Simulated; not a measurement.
PBE against CCSD(T) for InH. Each level is taken at its own relaxed geometries (where no basis is named, def2-TZVP with def2 ECPs; correlated levels with the program's default frozen cores; DFT functionals carry a dispersion term only where D3 is named).

The structure compared is the lowest at CCSD(T) among those that both levels reach and that pass the checks made (modes over 15 cm⁻¹, clear bonding, no singlet with degenerate open orbitals and, where defined, T1 under 0.022 for singlets or 0.03 for open shells and <S²> within 0.1 of the pure value). Its geometry at PBE:

```xyz
2

In     0.5194     0.1776    -0.7580
H     -0.5194    -0.1776     0.7580
```
Charge 0, spin multiplicity 1.

```csv
quantity,PBE,r2SCAN,r2SCANh,B3LYP (VWN5),PBE0,CAM-B3LYP,MP2,CCSD(T)
triplet above singlet (kcal/mol),47.8,43.6,43.1,49.9,45.8,49.0,47.9,…
mean In–H bond of the singlet (Å),1.872,1.847,1.843,1.862,1.850,1.841,1.824,…
highest mode of the singlet (cm⁻¹),1395,1461,1477,1430,1462,1489,1556,…
```

Estimate the withheld CCSD(T) values from the levels shown.


- triplet above singlet (kcal/mol), CCSD(T): 47.0
- mean In–H bond of the singlet (Å), CCSD(T): 1.835
- highest mode of the singlet (cm⁻¹), CCSD(T): 1512

PBE − CCSD(T): triplet above singlet (kcal/mol) +0.8; mean In–H bond of the singlet (Å) +0.037; highest mode of the singlet (cm⁻¹) -117.

Energy differences are electronic, without zero-point terms. Open shells are unrestricted. Singlets are restricted at MP2, CCSD(T). Singlets are unrestricted at PBE, r2SCAN, r2SCANh, B3LYP (VWN5), PBE0, CAM-B3LYP. CCSD(T) started from a stationary point reached with r2SCANh/def2-TZVP with def2 ECPs; MP2 started from a stationary point reached with r2SCANh/def2-TZVP with def2 ECPs. Multiplicity 5 is left out (unconverged or unlike at the two levels, or too high above the lowest end found). The multiplicity alone is fixed; the levels may sit in different spatial states. 

CCSD(T) is a level with limits of its own, so these are differences from it and not errors. Differences are taken before rounding.
Like structures have the same bonds, angles within 12° and torsions within 30°; open shells and d-metal species must also agree within 0.045 Å and 12 % in the top mode, and such a diatomic may not be both longer by over 0.015 Å and stiffer by over 3 % at one level, to screen out the grossest mismatches of electronic state.
Spin–orbit coupling is left out, which matters for heavy atoms.
CCSD(T): Frozen orbitals beyond the core potentials: 4.
Bonds are judged by distance (1.2 times the sum of covalent radii, 1.32 for bridging hydrogen, 1.5 where pieces are held stiffly; atoms across a flat four-ring of two O, N, S or halogen bridges, and doubly bridged s-block atoms, are not joined).
